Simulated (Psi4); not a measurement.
V (SMILES [V]), quartet.

The Psi4 input:
```
memory 2 GB

molecule {
0 4
V     0.00000000    0.00000000    0.00000000
}

set {
  basis sto-3g
  reference uks
  scf_type pk
  puream true
  d_convergence 1e-8
  dft_radial_points 99
  dft_spherical_points 590
}

energy('blyp')
print_variables()
```

**Question.** Predict the total energy from BLYP/STO-3G (Psi4).

**Answer.** -933.881622 Ha

**Question.** Estimate the <S^2> that BLYP/STO-3G returns for this input.

**Answer.** 3.750

These values belong to the state on which the SCF converged, which isn't shown to be the lowest.
